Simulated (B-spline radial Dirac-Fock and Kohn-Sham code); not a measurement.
## Characteristic X-ray lines: Rf¹²⁺

System: the Rf¹²⁺ ion, configuration 1s2 2s2 2p6 3s2 3p6 3d10 4s2 4p6 4d10 4f14 5s2 5p6 5d10 5f6 6s2 6p6 (tabulated as the ground configuration, which this calculation does not bear out).

Calculated with a radial B-spline solver, using multi-electron Dirac-Fock with separately optimised hole states, Breit and Lamb-shift corrections added in first order. A line energy is the difference of two single-hole energies; the list is a selection of electric-dipole transitions between resolved j subshells. No correlation.

```
 line  energy (eV)  wavelength (Å)
 K-N3     155215.6        0.079879
 K-N2     154741.3        0.080124
 K-M3     150760.0        0.082239
 K-M2     149059.9        0.083177
 K-L3     133923.0        0.092579
 K-L2     126823.1        0.097762
L1-O3      30662.2         0.40435
L2-O4      29799.9         0.41606
L1-N3      29397.7         0.42175
L1-N2      28923.4         0.42866
L2-N4      28729.7         0.43155
L2-N1      27701.3         0.44758
L1-M3      24942.1         0.49709
L2-M4      24639.9         0.50318
L1-M2      23242.1         0.53345
L3-O5      22719.9         0.54571
L3-O1      22333.3         0.55515
L2-M1      21775.6         0.56937
L3-N5      21712.0         0.57104
L3-N4      21629.8         0.57321
```
